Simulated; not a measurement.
Reactions of Cl$_{3}$IZr, SMILES `[Cl][Zr]([Cl])([Cl])[I]`.

Computed with an electronic-structure code on PBE0-D4/def2-TZVP structures; ΔE is electronic, products minus reactants. CCSD(T)/CBS adds triple-zeta CCSD(T) − MP2 to the extrapolated MP2 energy (def2 sets, frozen cores). This one scheme is used for every species. Functionals use def2-TZVPP. Elements past krypton have def2 core potentials. For I, Zr outer-core shells are correlated without core-valence functions, which leaves a few kJ/mol of doubt a bond. One conformer a species, not always the lowest.

| reaction | CCSD(T)/CBS(def2) (kJ/mol) |
| --- | --- |
| `[Cl][Zr]([Cl])([Cl])[I]` + NH₃ → `[NH2][Zr]([Cl])([Cl])[Cl]` + HI | 82 |
| `[Cl][Zr]([Cl])([Cl])[I]` + HCl → `[Cl][Zr]([Cl])([Cl])[Cl]` + HI | -5 |
| `[Cl][Zr]([Cl])([Cl])[I]` + H–F → `[F][Zr]([Cl])([Cl])[Cl]` + HI | -15 |
| `[Cl][Zr]([Cl])([Cl])[I]` + H₂O → `[OH][Zr]([Cl])([Cl])[Cl]` + HI | 17 |
| `[Cl][Zr]([Cl])([Cl])[I]` + H₂S → `[SH][Zr]([Cl])([Cl])[Cl]` + HI | 60 |
| `[Cl][Zr]([Cl])([Cl])[I]` + H₂O → `[OH][Zr]([Cl])([Cl])[I]` + HCl | ? |
| `[Cl][Zr]([Cl])([Cl])[I]` + CH₃NH₂ → `C[NH][Zr]([Cl])([Cl])[Cl]` + HI | ? |

Problem. Fill in the missing values. (An estimate is asked.)

Solution. The calculation gave: `[Cl][Zr]([Cl])([Cl])[I]` + H₂O → `[OH][Zr]([Cl])([Cl])[I]` + HCl: +22.4 kJ/mol; `[Cl][Zr]([Cl])([Cl])[I]` + CH₃NH₂ → `C[NH][Zr]([Cl])([Cl])[Cl]` + HI: +68.7 kJ/mol.

Largest T1 diagnostic: 0.016, for `[SH][Zr]([Cl])([Cl])[Cl]`.

Wall-clock times of runs on species here: PBE0-D4/def2-TZVP vibrational analysis (15 runs), 0.8 s to 5.7 min each. They ran on 2 to 4 threads of various AMD EPYC, Arm Neoverse and Intel Xeon processors (where recorded), plus one NVIDIA H100 GPU for one of the runs. Some shared hosts and GPUs; development build.
